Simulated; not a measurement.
Geometry (Å), basis def2-SVPD:
```xyz
3

Be     0.00000     0.00000    -1.40762
O      0.00000     0.00000     0.00000
Be     0.00000     0.00000     1.40762
```

Output of a run of the program:

```
Functional definition: HF
integrals: 0.03 GiB planned
529 factors; integrals over basis functions are off by at most 9.7e-5 eV
mean field: 0.09 GiB planned
mean field evaluation 1: about -2830.0920 eV, gradient 9.1e0 eV
mean field evaluation 2: about -2830.3002 eV, gradient 9.0e0 eV
mean field evaluation 4: about -2831.7881 eV, gradient 2.7e0 eV
mean field evaluation 8: about -2832.0117 eV, gradient 1.8e-1 eV
mean field evaluation 16: about -2832.0129 eV, gradient 3.2e-3 eV
mean field evaluation 32: about -2832.0359 eV, gradient 3.6e-1 eV
mean field evaluation 64: about -2831.6801 eV, gradient 1.1e0 eV
mean field evaluation 96: about -2831.4594 eV, gradient 1.7e0 eV
mean field evaluation 128: about -2832.0797 eV, gradient 9.4e-2 eV
mean field evaluation 160: about -2832.0785 eV, gradient 7.5e-2 eV
mean field evaluation 192: about -2831.2916 eV, gradient 4.9e-1 eV
mean field evaluation 224: about -2832.0630 eV, gradient 1.8e-1 eV
mean field evaluation 256: about -2832.0807 eV, gradient 4.5e-2 eV
mean field evaluation 288: about -2832.0324 eV, gradient 5.2e-1 eV
mean field evaluation 320: about -2831.2660 eV, gradient 9.3e-3 eV
mean field evaluation 352: about -2831.2661 eV, gradient 3.7e-4 eV
mean field evaluation 384: about -2830.9704 eV, gradient 2.3e-1 eV
mean field evaluation 416: about -2830.7710 eV, gradient 5.5e-1 eV
mean field evaluation 448: about -2830.8354 eV, gradient 4.4e-1 eV
mean field evaluation 480: about -2829.9753 eV, gradient 2.7e0 eV
mean field evaluation 512: about -2825.4711 eV, gradient 5.2e0 eV
mean field evaluation 544: about -2830.5265 eV, gradient 1.2e0 eV
mean field evaluation 576: about -2830.0834 eV, gradient 2.5e0 eV
mean field evaluation 608: about -2826.1465 eV, gradient 1.2e1 eV
mean field evaluation 640: about -2830.9601 eV, gradient 1.2e-2 eV
mean field evaluation 672: about -2829.3199 eV, gradient 9.0e0 eV
mean field evaluation 704: about -2829.5217 eV, gradient 4.3e-2 eV
mean field evaluation 736: about -2828.3155 eV, gradient 5.1e-2 eV
mean field evaluation 768: about -2827.9753 eV, gradient 4.4e-2 eV
mean field evaluation 800: about -2827.9268 eV, gradient 9.6e-2 eV
mean field evaluation 832: about -2830.9551 eV, gradient 6.0e-1 eV
mean field evaluation 864: about -2830.1039 eV, gradient 1.9e-2 eV
mean field evaluation 896: about -2831.7246 eV, gradient 1.8e0 eV
mean field evaluation 928: about -2832.0129 eV, gradient 2.0e-2 eV
mean field evaluation 960: about -2830.3859 eV, gradient 2.3e-2 eV
mean field evaluation 992: about -2827.5966 eV, gradient 6.5e0 eV
mean field evaluation 1024: about -2832.0782 eV, gradient 1.4e-1 eV
mean field evaluation 1056: about -2832.0807 eV, gradient 2.4e-3 eV
mean field evaluation 1088: about -2831.2580 eV, gradient 2.3e-1 eV
mean field evaluation 1120: about -2830.9601 eV, gradient 6.9e-3 eV
mean field evaluation 1152: about -2830.6574 eV, gradient 2.6e-1 eV
mean field evaluation 1184: about -2829.6218 eV, gradient 4.2e0 eV
mean field evaluation 1216: about -2830.6488 eV, gradient 7.7e-1 eV
mean field evaluation 1248: about -2830.9503 eV, gradient 1.7e-1 eV
mean field evaluation 1280: about -2830.9463 eV, gradient 1.1e-1 eV
mean field evaluation 1312: about -2828.1214 eV, gradient 2.4e0 eV
mean field evaluation 1344: about -2829.2347 eV, gradient 7.1e0 eV
mean field evaluation 1376: about -2832.0807 eV, gradient 1.0e-3 eV
mean field evaluation 1408: about -2830.9558 eV, gradient 1.0e-1 eV
mean field evaluation 1440: about -2830.5168 eV, gradient 1.1e0 eV
mean field evaluation 1472: about -2830.4287 eV, gradient 3.8e-1 eV
mean field evaluation 1504: about -2830.9126 eV, gradient 2.0e0 eV
mean field evaluation 1536: about -2829.6890 eV, gradient 1.0e0 eV
mean field -2832.08102062 eV, -104.0770578543 hartree, gradient 1.7e-6 eV, S^2 0.791877; 22 other end points of the search recorded, 0 dependent functions left out
determinant -2832.08102062 eV, -104.0770578543 hartree, with singles and doubles -2839.23977104 eV, -104.3401370800 hartree
determinant -2832.01290232 eV, -104.0745545529 hartree, with singles and doubles -2839.30066753 eV, -104.3423749844 hartree
determinant -2831.57218632 eV, -104.0583585385 hartree, with singles and doubles -2838.79588926 eV, -104.3238247255 hartree
determinant -2831.26608680 eV, -104.0471095889 hartree, with singles and doubles -2837.61552755 eV, -104.2804472325 hartree
determinant -2830.96011097 eV, -104.0358651844 hartree, with singles and doubles -2837.39566144 eV, -104.2723673021 hartree
determinant -2830.63012414 eV, -104.0237383920 hartree, with singles and doubles -2837.16199093 eV, -104.2637800693 hartree
determinant -2830.43712855 eV, -104.0166459351 hartree, with singles and doubles -2836.72303750 eV, -104.2476488281 hartree
determinant -2830.38596335 eV, -104.0147656486 hartree, with singles and doubles -2837.10919112 eV, -104.2618397121 hartree
determinant -2830.10384087 eV, -104.0043978385 hartree, with singles and doubles -2836.51865527 eV, -104.2401379196 hartree
determinant -2829.52173105 eV, -103.9830056975 hartree, with singles and doubles -2836.43296932 eV, -104.2369890193 hartree
determinant -2832.08102062 eV, -104.0770578543 hartree, with singles and doubles -2839.27622125 eV, -104.3414766003 hartree
determinant -2832.01290232 eV, -104.0745545529 hartree, with singles and doubles -2839.30621373 eV, -104.3425788037 hartree
determinant -2831.57218632 eV, -104.0583585385 hartree, with singles and doubles -2838.83105433 eV, -104.3251170178 hartree
3 core orbitals not correlated
reference -2832.01290232 eV, -104.0745545529 hartree; 6, 5 occupied and 38, 39 virtual orbitals, 529 factors
second order -6.85925333 eV of doubles, -0.00000000 eV of singles
coupled cluster: 0.13 GiB planned
cycle   1  -6.80077996 eV  change   -4.9e-2 eV  update   1.1e-1
cycle   2  -7.11372581 eV  change   -3.1e-1 eV  update   6.0e-2
cycle   3  -7.28030583 eV  change   -1.7e-1 eV  update   4.0e-2
cycle   4  -7.27294266 eV  change    7.4e-3 eV  update   1.6e-2
cycle   5  -7.28776532 eV  change   -1.5e-2 eV  update   7.4e-3
cycle   6  -7.29444933 eV  change   -6.7e-3 eV  update   3.1e-3
cycle   7  -7.29279949 eV  change    1.6e-3 eV  update   1.4e-3
cycle   8  -7.29303402 eV  change   -2.3e-4 eV  update   5.6e-4
cycle   9  -7.29342944 eV  change   -4.0e-4 eV  update   2.5e-4
cycle  10  -7.29323584 eV  change    1.9e-4 eV  update   1.3e-4
cycle  11  -7.29331830 eV  change   -8.2e-5 eV  update   6.6e-5
cycle  12  -7.29329047 eV  change    2.8e-5 eV  update   2.9e-5
cycle  13  -7.29330164 eV  change   -1.1e-5 eV  update   1.5e-5
cycle  14  -7.29331165 eV  change   -1.0e-5 eV  update   5.9e-6
coupled cluster: 0.13 GiB planned
perturbative correction -0.29219767 eV, -0.0107380662 hartree
WARN: these amplitudes may be one of several solutions (largest doubles amplitude 0.10, level shift 0.54 eV)
Total energy: -2839.59841164 eV, -104.3533168787 hartree
```

**Question.** Write an input that produces this run.

**Answer.** One answer among several that fit: 
Input:
```yaml
crystal:
  periodic: [false, false, false]
  atoms:
    - {symbol: Be, position_ang: [-0.00000000, -0.00000000, -1.40761641]}
    - {symbol: O, position_ang: [0.00000000, 0.00000000, 0.00000000]}
    - {symbol: Be, position_ang: [0.00000000, 0.00000000, 1.40761641]}
basis:
  gaussian:
    orbitals: def2-SVPD
total_charge: -1
magnetization: {spin_polarized: true, initial_magnetization: 1}
correlation: {method: ccsd_t, electrons: outside_noble_gas}
```

This state (charge -1, doublet) is run at the relaxed geometry of the species with charge 0 and multiplicity 3.

The program attaches cautions to this result: other roots.

The reference determinant (-2832.0129 eV) is a saddle point of unrestricted Hartree–Fock, taken because it gives the lowest CCSD energy of those tried. It is spin-contaminated: <S^2> is 0.93 against 0.75 for a pure state. The S^2 of 0.79 in the log belongs to the lowest Hartree–Fock solution found (-2832.0810 eV).
